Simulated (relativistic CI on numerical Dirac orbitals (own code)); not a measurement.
## Lr⁵⁸⁺: computed level list

Computed by Dirac-Coulomb-Breit CI, separate exchange-only KLI orbitals for each configuration, model QED (radiative potential, 1s self-energy scaled to tabulated hydrogen-like ionisation energies), unscaled Slater integrals (own radial code, finite nucleus).

CI space (outside the closed core [Ar] 3d10): 4s2 4p6 4d9, 4s2 4p6 4d8 4f, 4s2 4p5 4d10, 4s2 4p5 4d9 4f, 4s 4p6 4d10, 4s 4p6 4d9 4f, 4s2 4p6 4d8 5s, 4s2 4p6 4d7 4f 5s, 4s2 4p6 4d8 5p, 4s2 4p5 4d9 5s, 4s2 4p6 4d8 5f, 4s2 4p6 4d7 5s 5p, 4p6 4d10 4f, 4s2 4p5 4d9 5d, 4s 4p6 4d9 5s, 4s2 4p6 4d8 6p, 4p6 4d10 5p, 4p6 4d9 4f2, 4p6 4d8 4f3, 4p5 4d10 4f2, 4p5 4d9 4f3, 4p6 4d8 4f2 5s, 4p6 4d10 5s, 4p5 4d10 4f 5s, 4p6 4d9 5s2, 4p6 4d8 4f 5s2, 4p5 4d10 5s2, 4p5 4d9 4f 5s2. Double excitations out of closed p, d and f shells are left out; levels of such configurations are missing from the list, as are those of other unlisted configurations, and high levels can miss mixing partners. These lack a partner that the ground configuration has and come out too high: 4s2 4p6 4d8 5p, 4s2 4p5 4d9 5s, 4s2 4p6 4d8 5f, 4s2 4p5 4d9 5d, 4s2 4p6 4d8 6p.

The lowest level is 4s2 4p6 4d9 2D_5/2, with 100 % of that term; Hund's rules for 4s2 4p6 4d9 give 2D with J = 5/2, in agreement.

```
No.   Configuration  Term     J   E (eV)    %  Lifetime (s)         jj configuration (%)
  1     4s2 4p6 4d9    2D   5/2    0.000  100                              4d5/2^5 (100)
  2     4s2 4p6 4d9    2D   3/2   98.864  100      1.23e-07        4d3/2^3 4d5/2^6 (100)
  3      4d8(1D) 4f   2F°   5/2  331.699   28      5.75e-10          4d5/2^4 4f5/2 (100)
  4      4d8(3F) 4f   4P°   3/2  334.126   35      7.24e-11           4d5/2^4 4f5/2 (98)
  5      4d8(3F) 4f   4F°   7/2  335.258   39      2.78e-10           4d5/2^4 4f5/2 (96)
  6      4d8(3F) 4f   2I°  13/2  338.221   45                        4d5/2^4 4f5/2 (100)
  7      4d8(3F) 4f   4G°   9/2  340.075   33      3.49e-04           4d5/2^4 4f5/2 (98)
  8      4d8(1D) 4f   2F°   5/2  340.694   38      7.24e-09           4d5/2^4 4f5/2 (96)
  9      4d8(3F) 4f   4H°  11/2  342.276   36      2.92e-03           4d5/2^4 4f5/2 (98)
 10      4d8(1D) 4f   2G°   7/2  345.816   34      8.77e-09           4d5/2^4 4f5/2 (97)
 11      4d8(1D) 4f   2D°   3/2  346.849   48      6.47e-09           4d5/2^4 4f5/2 (98)
 12      4d8(1D) 4f   2H°   9/2  349.865   37      3.75e-04           4d5/2^4 4f5/2 (99)
 13      4d8(1D) 4f   2P°   1/2  350.826   50      4.94e-08          4d5/2^4 4f5/2 (100)
 14      4d8(1S) 4f   2F°   5/2  361.767   53      1.41e-08           4d5/2^4 4f5/2 (96)
 15      4d8(3F) 4f   4I°  15/2  364.807   82      8.34e-06          4d5/2^4 4f7/2 (100)
 16      4d8(3F) 4f   2P°   1/2  365.497   47      1.64e-09          4d5/2^4 4f7/2 (100)
 17      4d8(3F) 4f   2G°   9/2  366.233   53      1.98e-06           4d5/2^4 4f7/2 (98)
 18      4d8(3F) 4f   4H°  13/2  368.577   68      7.61e-06          4d5/2^4 4f7/2 (100)
 19      4d8(3F) 4f   2F°   7/2  371.753   49      1.68e-09           4d5/2^4 4f7/2 (98)
 20      4d8(1D) 4f   2P°   3/2  372.272   35      2.13e-11           4d5/2^4 4f7/2 (75)
 21      4d8(1D) 4f   2H°  11/2  372.294   47      5.28e-06           4d5/2^4 4f7/2 (99)
 22      4d8(1D) 4f   2G°   9/2  378.632   46      4.41e-06           4d5/2^4 4f7/2 (99)
 23      4d8(1D) 4f   2D°   5/2  382.045   47      5.39e-10           4d5/2^4 4f7/2 (95)
 24      4d8(3F) 4f   4G°  11/2  382.321   50      4.12e-06           4d5/2^4 4f7/2 (99)
 25      4d8(3P) 4f   2D°   3/2  385.555   37      1.11e-11           4d5/2^4 4f7/2 (97)
 26      4d8(1S) 4f   2F°   7/2  393.526   53      4.56e-11           4d5/2^4 4f7/2 (98)
 27  4s2 4p6 4d8 4f   2G°   7/2  393.649   25      9.86e-13           4d5/2^4 4f7/2 (75)
 28      4d8(1G) 4f   2F°   5/2  393.877   26      9.36e-13           4d5/2^4 4f7/2 (78)
 29    4s2 4p5 4d10   2P°   3/2  403.614   54      1.37e-12                 4p3/2^3 (54)
 30      4d8(3P) 4f   4F°   3/2  427.213   75      3.35e-10   4d3/2^3 4d5/2^5 4f5/2 (98)
 31      4d8(3F) 4f   4D°   1/2  431.766   43      2.16e-10   4d3/2^3 4d5/2^5 4f5/2 (98)
 32      4d8(3F) 4f   4G°   5/2  432.470   35      9.33e-11   4d3/2^3 4d5/2^5 4f5/2 (96)
 33      4d8(3F) 4f   4I°  11/2  434.785   61      9.66e-08  4d3/2^3 4d5/2^5 4f5/2 (100)
 34      4d8(3F) 4f   4D°   3/2  435.799   32      7.85e-11   4d3/2^3 4d5/2^5 4f5/2 (96)
 35      4d8(3F) 4f   4H°   9/2  435.970   48      9.74e-08   4d3/2^3 4d5/2^5 4f5/2 (99)
 36      4d8(3F) 4f   4H°   7/2  436.769   35      8.99e-11   4d3/2^3 4d5/2^5 4f5/2 (99)
 37      4d8(1G) 4f   2K°  13/2  438.486   77      3.80e-07   4d3/2^3 4d5/2^5 4f5/2 (99)
 38      4d8(3P) 4f   2G°   9/2  441.227   31      1.81e-07   4d3/2^3 4d5/2^5 4f5/2 (99)
 39      4d8(1G) 4f   2D°   5/2  442.471   33      2.99e-09   4d3/2^3 4d5/2^5 4f5/2 (98)
 40      4d8(3P) 4f   4D°   1/2  444.973   59      2.51e-09   4d3/2^3 4d5/2^5 4f5/2 (95)
 41      4d8(1G) 4f   2F°   7/2  445.398   44      4.25e-11   4d3/2^3 4d5/2^5 4f5/2 (97)
 42      4d8(3P) 4f   4D°   3/2  450.173   51      7.28e-11   4d3/2^3 4d5/2^5 4f5/2 (97)
 43      4d8(3P) 4f   4G°   5/2  451.805   34      4.79e-11   4d3/2^3 4d5/2^5 4f5/2 (96)
 44      4d8(1G) 4f   2I°  11/2  452.372   69      3.11e-07   4d3/2^3 4d5/2^5 4f5/2 (99)
 45      4d8(3P) 4f   4G°   7/2  452.994   47      7.00e-11   4d3/2^3 4d5/2^5 4f5/2 (98)
```

Energies count from the lowest computed level; ° marks odd parity; lifetimes are radiative, by E1, M1, E2, M2, E3 decay to levels of this space only; some are left blank where a channel outside the calculation adds to the decay or the decay crosses a small, uncertain gap. Percentages are summed over parent terms; the parents shown are those of the largest component, closed shells are left out there. Filled j subshells are mostly left out of the jj labels.

The mean weight of the leading LS term, summed over parents, in these 45 levels is 48 %, and that of the leading jj configuration (from the same eigenvectors) 96 %, so jj coupling describes them better and the LS labels are nominal.

At this charge energies of transitions that change n are usually good to better than 1 %, and those within a shell (Δn = 0) to a few per cent.

LS names give the leading component of a level, which can be under half, so a name can repeat, a term be missing and a line seem to break the LS rules.

Run time: the calculation behind this needed 14 s on one thread of Arm Neoverse N1. The host was shared, so the time is rough.
